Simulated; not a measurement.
Values are calculated unless marked as measured or tabulated.
Correlation energies from several functionals, in hartree. Species: Mt4+ [Rn] 5f14 6d5; Ti4+ [Ar]; Pd44+ [He]; Cn [Rn] 5f14 6d10 7s2. Level of theory: non-relativistic Kohn-Sham, LDA (Slater exchange, Perdew-Wang correlation), spin-polarised, spherical densities, point nucleus (a radial shooting solver on a logarithmic mesh with Libxc functionals). Every spin shell is full or empty, so the densities are truly spherical. Functionals are evaluated on that one density, not self-consistently.

PW92: Mt4+ -11.601; Ti4+ -1.5852; Pd44+ -0.29198; Cn -12.205
VWN5: Mt4+ -11.646; Ti4+ -1.5928; Pd44+ -0.29265; Cn -12.251
PZ: Mt4+ -11.611; Ti4+ -1.5823; Pd44+ -0.29349; Cn -12.223
Wigner: Mt4+ -5.6435; Ti4+ -0.95739; Pd44+ -0.11206; Cn -6.0873
PBEsol: Mt4+ -7.7932; Ti4+ -0.88752; Pd44+ -0.063098; Cn -8.2423
LYP: Mt4+ -5.9030; Ti4+ -0.81483; Pd44+ -0.050061; Cn -6.2583
PW91: Mt4+ -7.5012; Ti4+ -0.84268; Pd44+ -0.075217; Cn -7.9240
AM05: Mt4+ -11.013; Ti4+ -1.4447; Pd44+ -0.25434; Cn -11.581
OP (B88): Mt4+ -5.8286; Ti4+ -0.79819; Pd44+ -0.083181; Cn -6.1751
TPSS: Mt4+ -7.0062; Ti4+ -0.76900; Pd44+ -0.049240; Cn -7.4146
r2SCAN: Mt4+ -7.0541; Ti4+ -0.75709; Pd44+ -0.045711; Cn -7.4781

Cost: 4 timed runs behind this took 0.09 to 0.51 s of wall time each, on one thread (processor not recorded).
